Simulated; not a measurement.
A set of 12 reactions (redistribution), with CCSD(T)/CBS values in kJ/mol:

```json
{"reaction": "`CC(=O)[O][GeH3]` + `O[SiH]([SiH3])S` → `O[SiH](S)[GeH3]` + `CC(=O)O[SiH3]`", "ΔE": "-61.4"}
{"reaction": "`CC[SiH](O)O` + `[F][AlH][Br]` → `CC[SiH2]O` + `[OH][Al]([F])[Br]`", "ΔE": "-14.9"}
{"reaction": "`[F][GeH2][SiH3]` + `O[SiH2][AlH][SiH3]` → `[F][GeH2][SiH2][SiH3]` + `O[SiH2][AlH2]`", "ΔE": "-1.9"}
{"reaction": "`C#[C][SnH2][C]#C` + `CB(C)F` → `C#[C][SnH2][CH3]` + `C#CB(C)F`", "ΔE": "-9.9"}
{"reaction": "`Cl[SiH2]S[SiH2]Cl` + `O[SiH2][SiH](Cl)Cl` → `Cl[SiH2][SiH](Cl)Cl` + `O[SiH2]S[SiH2]Cl`", "ΔE": "-12.0"}
{"reaction": "`[SiH3][SiH2][SiH2][SiH3]` + `[SiH3]OBCl` → `[SiH3][SiH2]BCl` + `[SiH3]O[SiH2][SiH3]`", "ΔE": "75.3"}
{"reaction": "`[Br][SnH]([Br])[Br]` + `[F][GaH][F]` → `[F][SnH]([Br])[Br]` + `[F][GaH][Br]`", "ΔE": "8.5"}
{"reaction": "`C[NH][AlH][O][SiH3]` + `[OH][Al]([F])[Br]` → `[SiH3][O][AlH][Br]` + `C[NH][Al]([OH])[F]`", "ΔE": "-4.3"}
{"reaction": "`CBO[SiH2][SiH3]` + `CO[SiH2]S` → `CBOC` + `[SiH3][SiH2]O[SiH2]S`", "ΔE": "-36.3"}
{"reaction": "`O[Si](O)(Cl)[SiH](F)Cl` + `Cl[SiH2][S][GeH3]` → `F[SiH](Cl)[S][GeH3]` + `O[Si](O)(Cl)[SiH2]Cl`", "ΔE": "-15.5"}
{"reaction": "`F[CH2][ZnH]` + `O[SiH2][AlH2]` → `[ZnH2]` + `O[SiH]([AlH2])CF`", "ΔE": "-10.4"}
{"reaction": "`CO[SiH2]N[SiH2]Cl` + `N[SiH2][AlH2]` → `N[SiH2]N[SiH2]Cl` + `CO[SiH2][AlH2]`", "ΔE": "2.6"}
```

Calculated with an electronic-structure code (gas phase, PBE0-D4/def2-TZVP geometries, no zero-point term in ΔE). CCSD(T)/CBS is the MP2 limit (def2-TZVPP, def2-QZVPP) plus CCSD(T) − MP2 in def2-TZVPP, frozen cores. This one scheme is used for every species. DFT in def2-TZVPP. B3LYP here is the variant with VWN-RPA as its local correlation; programs differ in this. Elements past krypton have def2 core potentials. For Br, Ga, Ge, Sn outer-core shells are correlated without core-valence functions, which leaves a few kJ/mol of doubt a bond. Scalar relativity is left out up to krypton. Each species was taken in one conformer, which may not be the lowest.

Q: Give the mean, mean absolute and largest difference (level minus CCSD(T)/CBS, kJ/mol) for: r2SCAN-D4, PBE0-D4, B3LYP-D4, PBE, r2SCAN, B3LYP, HF/def2-TZVPP, SCS-MP2/def2-TZVPP, CCSD(T)/def2-TZVPP, HF/def2-QZVPP, SCS-MP2/def2-QZVPP, HF/CBS(def2), MP2/CBS(def2), CCSD/CBS(def2). (An estimate is asked.)

A: the program gave:
```tsv
level	mean	mean absolute	largest
r2SCAN-D4	-0.3	2.4	5.8
PBE0-D4	0.9	2.6	9.9
B3LYP-D4	-0.3	1.5	-4.8
PBE	1.1	3.6	10.1
r2SCAN	-0.4	2.4	5.3
B3LYP	-0.4	2.3	-4.9
HF/def2-TZVPP	-0.9	3.6	-11.9
SCS-MP2/def2-TZVPP	0.2	1.7	4.0
CCSD(T)/def2-TZVPP	0.6	1.2	4.3
HF/def2-QZVPP	-1.0	3.6	-13.4
SCS-MP2/def2-QZVPP	-0.1	1.6	-4.9
HF/CBS(def2)	-1.0	3.6	-13.7
MP2/CBS(def2)	-0.2	1.7	6.0
CCSD/CBS(def2)	-0.3	0.8	-2.9
```

The largest T1 diagnostic in the set is 0.016, for `[ZnH2]` (customary mark 0.02).

CCSD(T)/CBS is a level of theory with its own doubt, and the functionals carry their triple-zeta basis error, so these figures describe this set and don't rank the functionals.

Wall times of runs on species here (3 to 14 atoms): PBE0-D4/def2-TZVPP single point (46 runs), 0.6 to 14 s each on 2 to 4 threads, plus one NVIDIA H100 GPU for 3 of the runs; B3LYP-D4/def2-TZVPP single point (46 runs), 0.85 to 27 s each on 2 to 4 threads, plus one NVIDIA H100 GPU for 3 of the runs; CCSD(T)/def2-QZVPP single point (4 runs), 4.8 to 33 s each on 2 to 4 threads, plus one NVIDIA H100 GPU for 3 of the runs; MP2/def2-QZVPP single point (40 runs), 2.8 to 52 s each on 2 to 4 threads, plus one NVIDIA H100 GPU for 5 of the runs; CCSD(T)/def2-TZVPP single point (44 runs), 2 s to 18 min each on 2 to 4 threads, plus one NVIDIA H100 GPU for 9 of the runs; PBE0-D4/def2-TZVP vibrational analysis (33 runs), 9 s to 4.9 min each on 2 to 4 threads, plus one NVIDIA H100 GPU for one of the runs. They ran on various AMD EPYC, Arm Neoverse and Intel Xeon processors (where recorded). Some hosts and some GPUs were shared with other jobs. The program was a development build.
